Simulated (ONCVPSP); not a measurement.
**An odd input for ONCVPSP 4.0.1 (promethium (Pm))**

Command:

```bash
oncvpsp.x < Pm.dat > Pm.out
```

Input:

```
# ATOM AND REFERENCE CONFIGURATION
# atsym  z   nc   nv     iexc    psfile
  Pm 61.00    9    4        4      upf
#
#   n    l    f
    1    0    2.00
    2    0    2.00
    2    1    6.00
    3    0    2.00
    3    1    6.00
    3    2   10.00
    4    0    2.00
    4    1    6.00
    4    2   10.00
    4    3    5.00
    5    0    2.00
    5    1    6.00
    6    0    2.00
#
# PSEUDOPOTENTIAL AND OPTIMIZATION
# lmax
    3
#
#   l,   rc,      ep,       ncon, nbas, qcut
    0    2.20    0.00    7    7    4.90
    1    2.75    0.00    4    8    5.70
    2    3.05    0.45    3    6    2.60
    3    1.00    0.00    3    8   17.50
#
# LOCAL POTENTIAL
# lloc, lpopt,  rc(5),   dvloc0
    4    2    0.75    2.00
#
# VANDERBILT-KLEINMAN-BYLANDER PROJECTORs
# l, nproj, debl
    0    3    1.60
    1    2    2.20
    2    2    2.10
    3    2    3.10
#
# MODEL CORE CHARGE
# icmod, fcfact, rcfact
    3    2.00    1.15
#
# LOG DERIVATIVE ANALYSIS
# epsh1, epsh2, depsh
   -3.00    5.00    0.02
#
# OUTPUT GRID
# rlmax, drl
    6.00    0.01
#
# TEST CONFIGURATIONS
# ncnf
    4
# nvcnf
#   n    l    f
    4
    4    3    5.00
    5    0    2.00
    5    1    6.00
    6    0    1.00
#
    4
    4    3    5.00
    5    0    2.00
    5    1    6.00
    6    0    0.00
#
    4
    4    3    4.00
    5    0    2.00
    5    1    6.00
    6    0    0.00
#
    5
    4    3    5.00
    5    0    2.00
    5    1    6.00
    6    0    0.00
    6    1    2.00
#
```

This is an input that runs to its end, with one change: ncon of l = 0 set to 7. The unchanged file is no sound one. Note: ghosts flagged at negative energy: s at -46.6 eV; GHOST(+) flagged for p at 28.5 eV, d at 55.5 eV. A true bound ghost makes a file unfit for plane-wave use.

Problem. How does the run end?

Solution. The program refuses the input: "test_data: must have 3 <= ncon <= 5, l= 0".

```
ONCVPSP  (Optimized Norm-Conservinng Vanderbilt PSeudopotential)
scalar-relativistic version 4.0.1

test_data: must have 3 <= ncon <= 5, l=   0
test_data: must have ncon+2 <= nbas <= ncon+5, l=   0
ERROR: test_data found   2 ERROR; stopping
```
